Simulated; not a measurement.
Polarisability of neutral americium, [Rn] 5f7 7s2, at imaginary frequency. Calculated with a radial shooting solver on a logarithmic mesh with Libxc functionals: scalar-relativistic Kohn-Sham, PBE, spin-unpolarised, spherical densities, finite nucleus; Fermi nuclear charge, rms radius 5.9048 fm. Response by self-consistent Sternheimer equations with the Hartree and adiabatic LDA kernel, the relativistic mass of each level held fixed and spin-orbit coupling left out.

w (hartree)  alpha1(iw) (bohr^3)
0.00266                    141.2
0.0143                     139.6
0.0360                     131.4
0.0697                     111.0
0.118                      80.97
0.186                      52.57
0.280                      32.61
0.413                      20.43
0.605                      13.17
0.892                      8.554
1.35                       5.333
2.12                       3.023
3.59                       1.464
6.94                      0.5398
17.5                      0.1188

Static values: alpha1 = 141.2 bohr^3 (20.93 angstrom^3; uncoupled 299.4). Recommended static value: 131 bohr^3 (Schwerdtfeger and Nagle, 2023 table).

Beside tabulated values, note that spin-unpolarised runs miss the spin-polarisation part of the exchange energy of open shells.

Run time: the calculation behind this needed 1.1 s (wall time) on one thread (processor not recorded).
